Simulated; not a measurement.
The molybdenum ion Mo4+, configuration [Kr] 4d2.

All-electron calculation, scalar-relativistic Kohn-Sham, MS2 meta-GGA, spin-polarised, spherical densities, finite nucleus; open shells are filled with parallel spins first (spin-orbit coupling, left out, can overturn this in heavy ions); meta-GGA in the generalised Kohn-Sham scheme; Fermi nuclear charge, rms radius 4.4091 fm. Program: a radial shooting solver on a logarithmic mesh with Libxc functionals.

Energy parts (eV):
total: -110079.683
kinetic: 113508.741
electron-nucleus: -263456.040
Hartree: 43187.072
exchange-correlation: -3319.456

Orbitals (lengths in bohr, moments of r in powers of bohr; <r^-3> diverges for s and p1/2; r(max) is where P^2 peaks):
orbital	occ.	eigenvalue (eV)	<1/r>	r(max)	<r^-3>	<r^4>
1s up	1	-19896.94	43.56	0.02287	-	7.201e-06
1s down	1	-19896.94	43.56	0.02287	-	7.202e-06
2s up	1	-2859.115	9.822	0.1294	-	0.001329
2s down	1	-2858.900	9.822	0.1294	-	0.001329
2p up	3	-2556.655	9.530	0.1037	2548	0.0009576
2p down	3	-2556.469	9.530	0.1037	2549	0.0009574
3s up	1	-531.4002	3.376	0.3827	-	0.06760
3s down	1	-531.3246	3.375	0.3828	-	0.06754
3p up	3	-431.3919	3.204	0.3769	423.8	0.07522
3p down	3	-431.2435	3.203	0.3770	423.6	0.07511
3d up	5	-270.5734	2.968	0.3232	56.27	0.08328
3d down	5	-270.2457	2.968	0.3233	56.27	0.08296
4s up	1	-113.5017	1.237	0.9876	-	2.669
4s down	1	-111.9114	1.242	0.9844	-	2.644
4p up	3	-86.3024	1.115	1.063	62.43	4.009
4p down	3	-84.3867	1.122	1.056	63.49	3.961
4d up	2	-46.9380	0.8641	1.267	5.605	11.70
4d down	0	-44.4011	0.8684	1.254	5.723	12.04
4f up	0	-18.1737	0.4036	2.582	0.1456	177.7
5s up	0	-36.3839	0.5133	2.364	-	72.15
5s down	0	-34.3480	0.4998	2.407	-	78.30
5p up	0	-29.4863	0.4520	2.675	11.61	118.2

The highest occupied level is 4d up at -46.938 eV. The spin density at the nucleus is -1.888 e/bohr^3 (1s -0.058, 2s -0.780, 3s 0.418, 4s -1.468). For comparison, the ionisation energy in NIST's Atomic Spectra Database is 54.42 eV (semi-empirical). In exact Kohn-Sham theory the highest level is minus the ionisation energy, but local and semilocal functionals leave it too shallow, through self-interaction and a potential that decays too fast; potentials with the right tail come closer. The density falls to 0.001 e/bohr^3 at r = 3.02 bohr.

The calculation behind this took 0.19 s of wall time on one thread (processor not recorded).
